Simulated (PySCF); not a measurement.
## C–H bond dissociation enthalpy (kJ/mol), weakest such bond computed

Level of theory: M06-2X/def2-TZVP single points in PySCF, grid level 3; every species was optimised with PBE0-D3(BJ)/def2-SVP. Enthalpies at 298.15 K use unscaled GFN2-xTB harmonic frequencies. These were taken at the GFN2-xTB minima.

```jsonl
{"molecule": "CC#CCS (C4H6S)", "value": "347", "site or products": "CC#C[CH]S + H•"}
{"molecule": "CC1=CCC1 (C5H8)", "value": "364", "site or products": "[CH2]C1=CCC1 + H•"}
{"molecule": "3-methoxypropanal, COCCC=O (C4H8O2)", "value": "368", "site or products": "COCC[C]=O + H•"}
{"molecule": "1,3,5-norcaratriene, c1ccc2c(c1)C2 (C7H6)", "value": "369", "site or products": "[CH]1c2ccccc21 + H•"}
{"molecule": "propylboronic acid, CCCB(O)O (C3H9BO2)", "value": "384", "site or products": "CC[CH]B(O)O + H•"}
{"molecule": "C[CH2][Al]([Cl])[Cl] (C2H5AlCl2)", "value": "386", "site or products": "C[CH][Al]([Cl])[Cl] + H•"}
{"molecule": "chloro-methoxy-dimethylsilane, CO[Si](C)(C)Cl (C3H9ClOSi)", "value": "401", "site or products": "[CH2]O[Si](C)(C)Cl + H•"}
{"molecule": "ethyltrichlorosilane, CC[Si](Cl)(Cl)Cl (C2H5Cl3Si)", "value": "403", "site or products": "C[CH][Si](Cl)(Cl)Cl + H•"}
{"molecule": "421-48-7, C[C@@H](F)C(F)(F)F (C3H4F4)", "value": "413", "site or products": "C[C](F)C(F)(F)F + H•"}
```

Gas phase, one low conformer a species, no spin-orbit coupling; the best conformer of a species may have been missed, which can turn small differences round.

Time and hardware: 9 timed runs behind this (inputs of 10 to 15 atoms) took 5.7 to 28 min of wall time each (median 9.3 min), on one thread of various Arm Neoverse processors. The hosts were shared with other jobs, which can slow a run.
